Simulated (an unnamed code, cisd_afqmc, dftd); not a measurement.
Barrier from H3PO (SMILES OP) to the saddle point below; geometries are wB97X-D3(BJ)/def2-SVP stationary points, and the saddle point found need not be the lowest.
```
P
O 1 1.5639
H 1 1.4577 2 107.09
H 2 1.4700 1 64.09 3 78.73
H 4 0.9671 2 140.36 1 5.49
```
Charge 0, spin multiplicity 1.

Property: barrier height (electronic, no zero-point energy), in kcal/mol. UHF or UKS for unpaired electrons; spin-orbit terms are left out. Cores are frozen in correlated methods. Rows without X2C or -DK are non-relativistic. The Monte Carlo rows (phaseless AFQMC, CISD trial, step 0.005/hartree) carry one-sigma bars that omit the constraint's bias. Outlying blocks are dropped, and bars are widened where a walk drifts. Over all cases where full CI ran beside it in this data, AFQMC minus full CI had a median of +0.1 mEh and passed +0.4 mEh in a tenth of the cases. CBS(X,Y): correlation extrapolated as X^-3, Hartree-Fock from the larger set (Q,5: extrapolated as (X+1)exp(-9√X)). A bracket is a step between two methods taken in the basis named. Functionals run without relativity, which enters their misses. Double hybrids freeze cores in their MP2 part. 'core' is core correlation in cc-pwCVTZ (1s frozen past Ne), 'X2C' scalar relativity in cc-pVTZ-DK, both at CCSD(T).

```tsv
level	program	barrier height (kcal/mol)	difference against the last row
HF/cc-pV(Q+d)Z	unnamed code	88.5	15.4
r2SCAN-D4/def2-TZVPD	unnamed code + dftd4	69.8	-3.3
B3LYP-D3(BJ)/def2-TZVPD	unnamed code + dftd3	72.1	-1.0
B3LYP-D4/def2-TZVPD	unnamed code + dftd4	72.2	-0.9
PBE0/def2-TZVPD	unnamed code	71.9	-1.2
r2SCANh-D4/def2-TZVPD	unnamed code + dftd4	71.6	-1.5
r2SCANh/def2-TZVPD	unnamed code	71.6	-1.5
B2PLYP/def2-TZVPD	unnamed code	72.6	-0.5
B2GP-PLYP-D3(BJ)/def2-TZVPD	unnamed code + dftd3	73.7	0.6
B2GP-PLYP/def2-TZVPD	unnamed code	73.8	0.7
MP2/cc-pV(Q+d)Z	unnamed code	72.9	-0.2
AFQMC/CISD/cc-pV(D+d)Z	cisd_afqmc	78.8 ± 0.3	5.7
AFQMC/CISD/cc-pV(T+d)Z	cisd_afqmc	75.0 ± 0.3	1.9
CCSD(T)/CBS(cc-pV(Q+d)Z,cc-pV(5+d)Z) + [AFQMC/CISD - CCSD(T)]/cc-pV(T+d)Z + core + X2C	unnamed code + cisd_afqmc	73.1 ± 0.3	0.0
```

The bar of the level measured against applies to each difference.

The unnamed code is a program for electronic structure.
